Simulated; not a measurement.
Two members of one family (Same ligands, another metal), computed with an electronic-structure code in the gas phase; def2 core potentials for Ag, Au, no spin–orbit coupling. Binding counts from free atoms in the multiplicity of their measured ground term, without zero-point energy. Names give formal oxidation states. The structures are stationary points that may keep the symmetry of their start.

First: Ag(NCMe)Cl (singlet, charge 0, PBE0-D4/def2-SVP geometry).

```xyz
8

Ag   -2.4271    1.4722   -0.3650
N    -0.6606    0.3996   -0.0958
C     0.3174   -0.1934    0.0499
C     1.5442   -0.9367    0.2330
H     2.2920   -0.3062    0.7363
H     1.9400   -1.2517   -0.7438
H     1.3542   -1.8281    0.8475
Cl   -4.3600    2.6443   -0.6621
```

```tsv
level	HOMO (eV)	LUMO (eV)	gap (eV)	binding per atom (eV)
r2SCAN-D4/def2-TZVPD	-5.76	-1.75	4.01	3.90
B97M-V/def2-TZVP	-5.75	-1.63	4.12	3.89
PBE0-D4/def2-TZVP	-6.67	-0.95	5.72	3.90
HSE06-D4/def2-TZVP	-6.27	-1.32	4.94	3.90
LC-ωPBE/def2-TZVP	-9.32	1.31	10.63	3.88
```

Metal–donor distances: 1 × N 2.08 Å, 1 × Cl 2.28 Å.

Second: Au(NCMe)Cl (singlet, charge 0, PBE0-D4/def2-SVP geometry).

```xyz
8

Au   -0.6286   -2.6126   -0.7512
N    -0.1713   -0.7599   -0.2155
C     0.0836    0.3219    0.0952
C     0.4053    1.6773    0.4829
H    -0.4748    2.1557    0.9376
H     0.7115    2.2570   -0.4005
H     1.2274    1.6735    1.2126
Cl   -1.1531   -4.7128   -1.3611
```

Q: What does the change do? Estimate second minus first.

A: 
| level | Δ HOMO (eV) | Δ LUMO (eV) | Δ gap (eV) | Δ binding per atom (eV) |
| --- | --- | --- | --- | --- |
| r2SCAN-D4/def2-TZVPD | -0.30 | 0.04 | 0.34 | 0.05 |
| B97M-V/def2-TZVP | -0.27 | 0.03 | 0.30 | 0.03 |
| PBE0-D4/def2-TZVP | -0.30 | 0.00 | 0.30 | 0.04 |
| HSE06-D4/def2-TZVP | -0.31 | 0.00 | 0.31 | 0.05 |
| LC-ωPBE/def2-TZVP | -0.22 | -0.06 | 0.16 | 0.03 |

Metal–donor distances: 1 × N 1.98 Å, 1 × Cl 2.25 Å.

Run times: 18 timed runs behind this (inputs of 8 atoms) took 1.8 to 45 s of wall time each (median 6.5 s), on 4 threads of Arm Neoverse V1 or Arm Neoverse V2. For example: LC-wPBE/def2-TZVP single point (2 runs), 1.8 to 2 s each; B97M-V/def2-TZVP single point (2 runs), 6 to 7 s each; PBE0-D4/def2-SVP relaxation (2 runs), 7.5 to 8.5 s each; r2SCAN-D4/def2-TZVPD single point (4 runs), 3.9 to 45 s each; PBE0-D4/def2-TZVP single point (6 runs), 1.8 to 41 s each. Each time covers all that its run computed. The hosts were shared, so the times are rough. The program was a development build.
